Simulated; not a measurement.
Energy difference R1 → P1, each structure at its B3LYP-D3(BJ)/def2-TZVP stationary point, reached from a drawn start; harmonic modes at that level show minima.
R1, FH7OSn2 (SMILES F.[SnH3][O][SnH3]) (charge 0, multiplicity 1):
```json
[
 {"atom": "O", "x (Å)": "0.1153", "y (Å)": "-0.2571", "z (Å)": "-0.1698"},
 {"atom": "Sn", "x (Å)": "-1.8258", "y (Å)": "-0.3720", "z (Å)": "0.2595"},
 {"atom": "H", "x (Å)": "-2.1238", "y (Å)": "-2.0321", "z (Å)": "0.4863"},
 {"atom": "H", "x (Å)": "-2.6514", "y (Å)": "0.2985", "z (Å)": "-1.0764"},
 {"atom": "H", "x (Å)": "-2.0395", "y (Å)": "0.5584", "z (Å)": "1.6805"},
 {"atom": "Sn", "x (Å)": "1.4825", "y (Å)": "1.1287", "z (Å)": "0.2488"},
 {"atom": "H", "x (Å)": "0.6097", "y (Å)": "2.5852", "z (Å)": "0.4674"},
 {"atom": "H", "x (Å)": "2.5095", "y (Å)": "1.1531", "z (Å)": "-1.1081"},
 {"atom": "H", "x (Å)": "2.2533", "y (Å)": "0.6203", "z (Å)": "1.6851"},
 {"atom": "H", "x (Å)": "0.6647", "y (Å)": "-1.4682", "z (Å)": "-0.9850"},
 {"atom": "F", "x (Å)": "1.0055", "y (Å)": "-2.2147", "z (Å)": "-1.4884"}
]
```
P1, FH7OSn2 (SMILES [F][SnH3].[OH][SnH3]) (charge 0, multiplicity 1):
```json
[
 {"atom": "Sn", "x (Å)": "-1.5527", "y (Å)": "-0.5872", "z (Å)": "1.4090"},
 {"atom": "H", "x (Å)": "-0.9875", "y (Å)": "-1.7070", "z (Å)": "0.2572"},
 {"atom": "H", "x (Å)": "-2.5647", "y (Å)": "0.6597", "z (Å)": "0.8565"},
 {"atom": "H", "x (Å)": "-2.2031", "y (Å)": "-1.3883", "z (Å)": "2.7793"},
 {"atom": "F", "x (Å)": "0.0240", "y (Å)": "0.2472", "z (Å)": "2.2343"},
 {"atom": "Sn", "x (Å)": "1.4348", "y (Å)": "0.2899", "z (Å)": "-1.6786"},
 {"atom": "H", "x (Å)": "2.7487", "y (Å)": "1.3810", "z (Å)": "-1.7679"},
 {"atom": "H", "x (Å)": "0.5133", "y (Å)": "0.2333", "z (Å)": "-3.1103"},
 {"atom": "H", "x (Å)": "1.9312", "y (Å)": "-1.2612", "z (Å)": "-1.1533"},
 {"atom": "O", "x (Å)": "0.1340", "y (Å)": "1.0049", "z (Å)": "-0.3525"},
 {"atom": "H", "x (Å)": "0.5221", "y (Å)": "1.1274", "z (Å)": "0.5263"}
]
```

P less R. No zero-point or thermal terms; no spin–orbit coupling. One arrangement of each flexible species, with no search for the lowest. No counterpoise correction.

Cores are frozen in the correlated methods. In cc and def2 sets filled d and f shells under p-block atoms count as core. CBS(a, b) extrapolates the correlation energy as X⁻³ and adds the Hartree–Fock energy of set b.

Programs: an electronic-structure code with Gaussian orbitals. All values are computed, each at the level named. Elements past Kr take the def2 small-core potentials, without spin–orbit coupling.

Q: What reaction energy does BHLYP/def2-TZVPPD give?

A: -3.0 kcal/mol

Q: Predict the reaction energy from SVWN5/def2-TZVPPD.

A: -0.6 kcal/mol

Q: Estimate the reaction energy that MP2/CBS(def2-TZVPPD, def2-QZVPPD) + ΔCCSD(T)/def2-TZVPPD returns for this input.

A: -3.2 kcal/mol
